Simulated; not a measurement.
Species: Pt, charge 0, multiplicity 3.

Quantity: ionisation energy (to the doublet state of charge +1; each state is the SCF solution reached for its spin; the UHF <S^2> is 0.91 for the doublet (pure: 0.75)), in eV. Frozen core in correlated methods unless marked; unrestricted references for open shells; no spin-orbit coupling. Frozen are the shells of the preceding noble gas and the d and f shells that filled before the atom's block. Elements after Kr use the def2 effective core potentials (scalar-relativistic). Basis-set limits of correlation are two-point, X^-3; Hartree-Fock from the larger set. The bracket is a focal-point correction in the basis named.

```json
[
 {"level": "PBE0/def2-TZVPD", "program": "unnamed code", "ionisation energy (eV)": "9.06", "minus last row": "0.16"},
 {"level": "B2PLYP/def2-TZVPD", "program": "unnamed code", "ionisation energy (eV)": "8.92", "minus last row": "0.02"},
 {"level": "RI-MP2/def2-QZVPPD", "program": "unnamed code", "ionisation energy (eV)": "8.97", "minus last row": "0.07"},
 {"level": "CCSD/def2-SVPD", "program": "unnamed code", "ionisation energy (eV)": "8.57", "minus last row": "-0.33"},
 {"level": "CCSD(T)/def2-SVPD", "program": "unnamed code", "ionisation energy (eV)": "8.58", "minus last row": "-0.32"},
 {"level": "RI-MP2/CBS(def2-TZVPPD,def2-QZVPPD)+[CCSD(T)-MP2]/def2-QZVPPD", "program": "unnamed code", "ionisation energy (eV)": "8.89", "minus last row": "-0.01"},
 {"level": "CCSD(T)/CBS(def2-TZVPPD,def2-QZVPPD)", "program": "unnamed code", "ionisation energy (eV)": "8.90", "minus last row": "0.00"}
]
```

The program is a code for electronic structure.
